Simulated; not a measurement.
Nudged elastic band run: F$_{4}$H$_{3}$HfN

The input (input.yaml):

```yaml
crystal:
  periodic: [false, false, false]
  atoms:
    - { symbol: Hf, position_ang: [-0.790055, 0.779088, -0.009248] }
    - { symbol: F, position_ang: [-1.420894, -0.318809, 1.451321] }
    - { symbol: F, position_ang: [-1.001542, 0.077607, -1.797909] }
    - { symbol: F, position_ang: [-2.163359, 2.126053, -0.021262] }
    - { symbol: F, position_ang: [0.757175, 1.888444, 0.32423] }
    - { symbol: H, position_ang: [0.678347, -1.743344, 0.557605] }
    - { symbol: "N", position_ang: [0.958018, -0.943609, 0.010457] }
    - { symbol: H, position_ang: [1.817483, -0.593427, 0.405294] }
    - { symbol: H, position_ang: [1.164926, -1.272004, -0.920389] }
basis:
  gaussian: { orbitals: def2-SVP }
hamiltonian:
  xc: hf
neb:
  order_check: false
  images: 5
  f_tol: 0.03
  max_iterations: 60
  final_atoms:
    - { symbol: Hf, position_ang: [-0.41600753, 0.78750975, -0.3307213] }
    - { symbol: F, position_ang: [-1.3713295, -1.20660059, 0.63488163] }
    - { symbol: F, position_ang: [-1.43409909, 0.23954085, -1.86361196] }
    - { symbol: F, position_ang: [-1.24399697, 1.62294842, 1.18691393] }
    - { symbol: F, position_ang: [0.59948214, 2.24186898, -1.05225776] }
    - { symbol: H, position_ang: [-0.47431295, -1.47374509, 0.7010173] }
    - { symbol: "N", position_ang: [1.06358034, -0.61832715, 0.21294652] }
    - { symbol: H, position_ang: [1.68808471, -0.46129539, 0.98911638] }
    - { symbol: H, position_ang: [1.58869784, -1.13190078, -0.47818574] }
  initial_path:
    images:
      - { positions_ang: [[-0.790055, 0.779088, -0.009248], [-1.420894, -0.318809, 1.451321], [-1.001542, 0.077607, -1.797909], [-2.163359, 2.126053, -0.021262], [0.757175, 1.888444, 0.32423], [0.678347, -1.743344, 0.557605], [0.958018, -0.943609, 0.010457], [1.817483, -0.593427, 0.405294], [1.164926, -1.272004, -0.920389]] }
      - { positions_ang: [[-0.73066871, 0.85382114, -0.1328353], [-1.34778067, -0.60998836, 1.22124848], [-1.18591942, 0.24837402, -1.83634138], [-1.99008597, 2.02584539, 0.28926226], [0.66858828, 2.06250582, -0.07057667], [0.44882217, -1.62093423, 0.58820209], [1.02747383, -0.92500045, 0.08839231], [1.81195295, -0.68121833, 0.61473947], [1.29771654, -1.353406, -0.76199227]] }
      - { positions_ang: [[-0.67128241, 0.92855428, -0.25642259], [-1.27466734, -0.90116771, 0.99117596], [-1.37029685, 0.41914104, -1.87477375], [-1.81681295, 1.92563778, 0.59978652], [0.58000156, 2.23656764, -0.46538334], [0.21929734, -1.49852446, 0.61879917], [1.09692966, -0.90639191, 0.16632762], [1.8064229, -0.76900966, 0.82418494], [1.43050708, -1.43480801, -0.60359553]] }
      - { positions_ang: [[-0.61189612, 1.00328742, -0.38000989], [-1.20155402, -1.19234707, 0.76110344], [-1.55467427, 0.58990807, -1.91320613], [-1.64353992, 1.82543017, 0.91031079], [0.49141484, 2.41062947, -0.86019], [-0.01022748, -1.3761147, 0.64939626], [1.1663855, -0.88778336, 0.24426293], [1.80089286, -0.85680099, 1.03363041], [1.56329762, -1.51621001, -0.4451988]] }
      - { positions_ang: [[-0.54659993, 0.93136153, -0.36358036], [-1.25814584, -1.19709824, 0.7190295], [-1.51448254, 0.47311899, -1.89667474], [-1.51035894, 1.75793625, 1.00251184], [0.52743727, 2.35437597, -0.92421259], [-0.16492264, -1.40865816, 0.66660327], [1.13211711, -0.79796462, 0.23382413], [1.76329014, -0.72496579, 1.0187924], [1.57176436, -1.38810693, -0.45619445]] }
      - { positions_ang: [[-0.48130373, 0.85943564, -0.34715083], [-1.31473767, -1.20184942, 0.67695557], [-1.47429082, 0.35632992, -1.88014335], [-1.37717796, 1.69044233, 1.09471289], [0.56345971, 2.29812248, -0.98823518], [-0.31961779, -1.44120163, 0.68381028], [1.09784873, -0.70814589, 0.22338532], [1.72568743, -0.59313059, 1.00395439], [1.5802311, -1.26000385, -0.46719009]] }
      - { positions_ang: [[-0.41600753, 0.78750975, -0.3307213], [-1.3713295, -1.20660059, 0.63488163], [-1.43409909, 0.23954085, -1.86361196], [-1.24399697, 1.62294842, 1.18691393], [0.59948214, 2.24186898, -1.05225776], [-0.47431295, -1.47374509, 0.7010173], [1.06358034, -0.61832715, 0.21294652], [1.68808471, -0.46129539, 0.98911638], [1.58869784, -1.13190078, -0.47818574]] }
```

Launched with:

```bash
$ dft run input.yaml --threads 2 --pin off --max-ram 3072MiB --backend cpu --events-out ev --progress --plain --runs-dir out
```

Output, in part (warnings, iteration lines, the closing report on the highest movable image, with atoms numbered from 0):

```
NEB end point (image 0): max|allowed force component| = 1.145e-2 eV/Å (the criterion of neb.relax_end_points is 1.000e-2)
NEB end point (image 6): max|allowed force component| = 5.216e-3 eV/Å (the criterion of neb.relax_end_points is 1.000e-2)
NEB iter   1: max|band force component| = 9.242e0 eV/Å  barrier→ = 3.3401 eV  barrier← = 1.2530 eV  Δτ_max = 0.2000 Å  (263 SCF iters)
NEB iter   2: max|band force component| = 3.578e0 eV/Å  barrier→ = 2.3585 eV  barrier← = 0.2714 eV  Δτ_max = 0.1997 Å  (201 SCF iters)
NEB iter   3: max|band force component| = 3.425e0 eV/Å  barrier→ = 2.1336 eV  barrier← = 0.0466 eV  Δτ_max = 0.2000 Å  (187 SCF iters)
NEB iter   4: max|band force component| = 3.510e0 eV/Å  barrier→ = 2.1395 eV  barrier← = 0.0524 eV  Δτ_max = 0.1009 Å  (185 SCF iters)
NEB iter   5: max|band force component| = 2.368e0 eV/Å  barrier→ = 2.1387 eV  barrier← = 0.0516 eV  Δτ_max = 0.0989 Å  (186 SCF iters)
NEB iter   6: max|band force component| = 1.177e0 eV/Å  barrier→ = 2.1335 eV  barrier← = 0.0464 eV  Δτ_max = 0.1993 Å  (185 SCF iters)
NEB iter   7: max|band force component| = 9.505e-1 eV/Å  barrier→ = 2.1325 eV  barrier← = 0.0454 eV  Δτ_max = 0.1881 Å  (183 SCF iters)
NEB iter   8: max|band force component| = 2.184e0 eV/Å  barrier→ = 2.0871 eV  barrier← = 0.0000 eV  Δτ_max = 0.0927 Å  (189 SCF iters)
NEB iter   9: max|band force component| = 2.686e0 eV/Å  barrier→ = 2.0871 eV  barrier← = 0.0000 eV  Δτ_max = 0.0463 Å  (186 SCF iters)
NEB iter  10: max|band force component| = 2.185e0 eV/Å  barrier→ = 2.0871 eV  barrier← = 0.0000 eV  Δτ_max = 0.0464 Å  (185 SCF iters)
NEB iter  11: max|band force component| = 1.374e0 eV/Å  barrier→ = 2.0871 eV  barrier← = 0.0000 eV  Δτ_max = 0.0920 Å  (186 SCF iters)
NEB iter  12: max|band force component| = 9.422e-1 eV/Å  barrier→ = 2.0871 eV  barrier← = 0.0000 eV  Δτ_max = 0.0356 Å  (186 SCF iters)
NEB iter  13: max|band force component| = 5.196e-1 eV/Å  barrier→ = 2.0871 eV  barrier← = 0.0000 eV  Δτ_max = 0.0273 Å  (186 SCF iters)
NEB iter  14: max|band force component| = 2.651e0 eV/Å  barrier→ = 1.3786 eV  barrier← = -0.7084 eV  CI = image 5  Δτ_max = 0.0938 Å  (187 SCF iters)
NEB iter  15: max|band force component| = 1.649e0 eV/Å  barrier→ = 1.5907 eV  barrier← = -0.4964 eV  CI = image 5  Δτ_max = 0.1916 Å  (188 SCF iters)
NEB iter  16: max|band force component| = 2.996e0 eV/Å  barrier→ = 2.2429 eV  barrier← = 0.1558 eV  CI = image 5  Δτ_max = 0.0926 Å  (190 SCF iters)
NEB iter  17: max|band force component| = 2.610e0 eV/Å  barrier→ = 2.2626 eV  barrier← = 0.1756 eV  CI = image 5  Δτ_max = 0.1719 Å  (187 SCF iters)
NEB iter  18: max|band force component| = 2.899e0 eV/Å  barrier→ = 2.3241 eV  barrier← = 0.2370 eV  CI = image 5  Δτ_max = 0.0911 Å  (185 SCF iters)
NEB iter  19: max|band force component| = 6.496e-1 eV/Å  barrier→ = 2.1180 eV  barrier← = 0.0309 eV  CI = image 5  Δτ_max = 0.0458 Å  (188 SCF iters)
NEB iter  20: max|band force component| = 1.584e-1 eV/Å  barrier→ = 2.1042 eV  barrier← = 0.0172 eV  CI = image 5  Δτ_max = 0.0177 Å  (188 SCF iters)
NEB iter  21: max|band force component| = 8.211e-2 eV/Å  barrier→ = 2.1042 eV  barrier← = 0.0172 eV  CI = image 5  Δτ_max = 0.0060 Å  (191 SCF iters)
NEB iter  22: max|band force component| = 3.641e-2 eV/Å  barrier→ = 2.1039 eV  barrier← = 0.0168 eV  CI = image 5  Δτ_max = 0.0094 Å  (192 SCF iters)
NEB iter  23: max|band force component| = 1.583e-2 eV/Å  barrier→ = 2.1038 eV  barrier← = 0.0167 eV  CI = image 5  Δτ_max = 0.0000 Å  (481 SCF iters)
Total energy: -13642.92946760 eV, -501.3684104247 hartree
Atom 0 at    -0.483012     0.766223    -0.312826 Å, force     0.005307    -0.003653    -0.003186 eV/Å
Atom 1 at    -1.280761    -1.197276     0.600536 Å, force     0.012758     0.005314     0.003634 eV/Å
Atom 2 at    -1.484829     0.317102    -1.883375 Å, force    -0.000656     0.002433    -0.000902 eV/Å
Atom 3 at    -1.332651     1.666780     1.150053 Å, force     0.001746    -0.002586     0.000565 eV/Å
Atom 4 at     0.643059     2.160136    -0.988064 Å, force    -0.001515    -0.002629     0.000731 eV/Å
Atom 5 at    -0.292158    -1.362788     0.621658 Å, force    -0.007739    -0.010503    -0.004839 eV/Å
Atom 6 at     1.018483    -0.687145     0.249958 Å, force    -0.002769     0.012411     0.000047 eV/Å
Atom 7 at     1.646716    -0.506397     1.018436 Å, force    -0.001762     0.002429     0.003771 eV/Å
Atom 8 at     1.565252    -1.156637    -0.456277 Å, force    -0.005370    -0.003215     0.000179 eV/Å
Dipole moment:     0.604092    -0.521085     0.200242 e Å
```

The run converged. Neighbouring images differ by up to 1.5 eV, so the band resolves the path poorly. A vibrational analysis at the climbing image gives one clearly imaginary mode, 279i cm⁻¹: a first-order saddle point. The orbitals stay closed-shell, which can raise the energy where a bond breaks towards radicals; this wasn't checked here.

Final band (atoms are numbered from 1 in the order of the input):

| image | path coordinate (Å) | energy (eV) | H6–N7 (Å) | F2–H6 (Å) |
| --- | --- | --- | --- | --- |
| 0 | 0.00 | 0.00 | 1.01 | 2.69 |
| 1 | 0.76 | 0.06 | 1.01 | 2.63 |
| 2 | 1.51 | 0.20 | 1.01 | 2.49 |
| 3 | 2.27 | 0.29 | 1.01 | 2.36 |
| 4 | 3.03 | 0.64 | 1.02 | 1.79 |
| 5 | 3.78 | 2.10 | 1.52 | 1.00 |
| 6 | 4.12 | 2.09 | 1.83 | 0.94 |

The run took 3.6 min on 2 threads of AMD EPYC 7R43 64-Core Processor (Zen 3), with other jobs on the host, peak memory 0.27 GiB.
